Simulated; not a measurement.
Reactions of C$_{2}$H$_{8}$BSb (`CB[CH2][SbH2]`).

Gas-phase electronic energies from the program, PBE0-D4/def2-TZVP geometries. CBS: MP2 limit from def2 TZ/QZ plus the TZ coupled-cluster correction, frozen cores. This one scheme is used for every species. Functionals use def2-TZVPP. Elements past krypton have def2 core potentials. For Br, Ga, Sb, Te outer-core shells are correlated without core-valence functions, which leaves a few kJ/mol of doubt a bond. Scalar relativity is left out up to krypton. Each species was taken in one conformer, which may not be the lowest. Close contacts that the SMILES don't draw, and that count in the energies: Br···B 2.47 Å in `CBCBr`.

```tsv
reaction	CCSD(T)/CBS(def2) (eV)
`CB[CH2][SbH2]` + `BO` → `CBBO` + `[CH3][SbH2]`	?
`CB[CH2][SbH2]` + `O[SiH3]` → `[SiH3][O][SbH2]` + `CBC`	0.05
`CB[CH2][SbH2]` + H₂Te → `CB[TeH]` + `[CH3][SbH2]`	?
`CB[CH2][SbH2]` + `BO` → `CBCBO` + `[SbH3]`	-0.05
`CB[CH2][SbH2]` + `OCF` → `CBC(O)F` + `[CH3][SbH2]`	0.58
`CB[CH2][SbH2]` + `[OH][GaH2]` → `[GaH2][O][SbH2]` + `CBC`	?
`CB[CH2][SbH2]` + `N[SiH3]` → `[SiH3][NH][SbH2]` + `CBC`	0.22
`CB[CH2][SbH2]` + `[SiH3]N[SiH3]` → `CBN([SiH3])[SiH3]` + `[CH3][SbH2]`	-0.80
`CB[CH2][SbH2]` + `CBr` → `CBCBr` + `[CH3][SbH2]`	0.23
`CB[CH2][SbH2]` + `BS` → `BSBC` + `[CH3][SbH2]`	-0.30
```

Problem. Fill in the missing values. (An estimate is asked.)

Solution. Computed: `CB[CH2][SbH2]` + `BO` → `CBBO` + `[CH3][SbH2]`: +0.76 eV; `CB[CH2][SbH2]` + H₂Te → `CB[TeH]` + `[CH3][SbH2]`: -0.40 eV; `CB[CH2][SbH2]` + `[OH][GaH2]` → `[GaH2][O][SbH2]` + `CBC`: +0.10 eV.

Largest T1 diagnostic: 0.016, for `[GaH2][O][SbH2]`.

Wall-clock times of runs on species here (3 to 15 atoms): PBE0-D4/def2-TZVPP single point (23 runs), 0.25 to 9.5 s each on 2 to 4 threads, plus one NVIDIA H100 GPU for one of the runs; PBE0-D4/def2-TZVP vibrational analysis (19 runs), 1.5 s to 3.5 min each on 2 to 4 threads, plus one NVIDIA H100 GPU for one of the runs. They ran on various AMD EPYC, Arm Neoverse and Intel Xeon processors (where recorded). Some hosts and some GPUs were shared, so the times are rough. The program was a development build.
